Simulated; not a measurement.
Species: Bh9.8+. Configuration: [Rn] 5f(5/2: 6, 7/2: 5.2) (fractional occupations, a model configuration). Calculated with a radial shooting solver on a logarithmic mesh with Libxc functionals: Dirac Kohn-Sham, LDA (Slater exchange, Perdew-Wang correlation), spin-unpolarised, spherical densities, finite nucleus; Fermi nuclear charge, rms radius 5.97 fm (estimated from 0.836 A^(1/3) + 0.57 fm).

Unscreened Slater integrals over Kohn-Sham orbitals (hartree). Large and small components are both included.

integral           value
F0(6p3/2,6p3/2)  0.72217
F2(6p3/2,6p3/2)  0.40003
F0(6p3/2,5f7/2)  0.83844
F2(6p3/2,5f7/2)  0.34578
G2(6p3/2,5f7/2)  0.16156
G4(6p3/2,5f7/2)  0.13165
F0(6p3/2,5f5/2)  0.84210
F2(6p3/2,5f5/2)  0.34129
G2(6p3/2,5f5/2)  0.15311
G4(6p3/2,5f5/2)  0.12590
F0(6p3/2,6p1/2)  0.77084
G2(6p3/2,6p1/2)  0.37649
F0(5f7/2,5f7/2)   1.1448
F2(5f7/2,5f7/2)  0.58638
F4(5f7/2,5f7/2)  0.39158
F6(5f7/2,5f7/2)  0.29117
F0(5f7/2,5f5/2)   1.1562
F2(5f7/2,5f5/2)  0.59170
F4(5f7/2,5f5/2)  0.39510
G2(5f7/2,5f5/2)  0.59016
G4(5f7/2,5f5/2)  0.39423
G6(5f7/2,5f5/2)  0.29318
F0(5f7/2,6p1/2)  0.93915
G4(5f7/2,6p1/2)  0.20687
F0(5f5/2,5f5/2)   1.1680
F2(5f5/2,5f5/2)  0.59767
F4(5f5/2,5f5/2)  0.39919
F0(5f5/2,6p1/2)  0.94444
G2(5f5/2,6p1/2)  0.25982
F0(6p1/2,6p1/2)  0.83882

Cost: the calculation behind this took 0.16 s of wall time on one thread (processor not recorded).
